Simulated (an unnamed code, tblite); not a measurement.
Removing and adding an electron: closo-1,6-C2B4 (C2H6B4). Charge 0, multiplicity 1. Geometry: PBE-D4/def2-SVP. The unnamed code, gas phase; energy differences of separate SCF runs; the oxidised species was run as a doublet alone; the reduced species was run as a doublet alone.

Cartesian coordinates in Å:
```
C -0.932 0.282 -0.488
B 0.360 -0.565 -1.014
B -0.516 -1.029 0.390
C 0.932 -0.282 0.488
B 0.516 1.029 -0.390
B -0.360 0.565 1.014
H -1.869 0.566 -0.978
H 0.715 -1.122 -2.015
H -1.025 -2.045 0.776
H 1.869 -0.566 0.978
H 1.025 2.045 -0.776
H -0.715 1.122 2.016
```

The xTB rows come from tblite.

| level | −HOMO (eV) | vertical IE (eV) | −LUMO (eV) | vertical EA (eV) | HOMO–LUMO gap (eV) | IE − EA (eV) | remarks |
| --- | --- | --- | --- | --- | --- | --- | --- |
| GFN1-xTB | 10.84 | 13.94 | 4.87 | 1.81 | 5.97 | 12.13 | – |
| GFN2-xTB | 9.36 | 12.76 | 3.70 | 0.46 | 5.66 | 12.30 | – |
| PBE-D4/def2-TZVP | 6.85 | 9.89 | 0.47 | – | 6.38 | – | – |
| PBE-D4/def2-TZVPD | 6.86 | – | 0.49 | -0.70 | 6.37 | – | HOMO above zero (-1 doublet) |
| PBE0-D4/def2-TZVP | 7.82 | 9.84 | -0.49 | – | 8.31 | – | – |
| PBE0-D4/def2-TZVPD | 7.82 | – | -0.32 | -0.81 | 8.14 | – | HOMO above zero (-1 doublet) |
| ωB97M-V/def2-TZVP | 9.88 | 9.86 | -2.13 | – | 12.00 | – | – |
| ωB97M-V/def2-TZVPD | 9.88 | – | -0.73 | -1.12 | 10.61 | – | HOMO above zero (-1 doublet) |

   A HOMO above zero means that the electron is unbound at that level or that self-interaction error raises the level; the energy of removing that electron tells which. Raw xTB energy differences between charge states are shifted by several eV; the methods need an empirical correction for them. A negative affinity means that the extra electron isn't bound; its size then hangs on the basis.

Cost (inputs of 12 atoms): wall time on Arm Neoverse V2. For example: PBE0-D4/def2-TZVP single point in the unnamed code (2 runs), 3 to 4 s each on 4 threads; PBE-D4/def2-TZVPD single point in the unnamed code (2 runs), 2.5 to 21 s each on 4 threads; wB97M-V/def2-TZVPD single point in the unnamed code (2 runs), 10 to 54 s each on 4 threads. The hosts were shared, and the unnamed code was a development build.
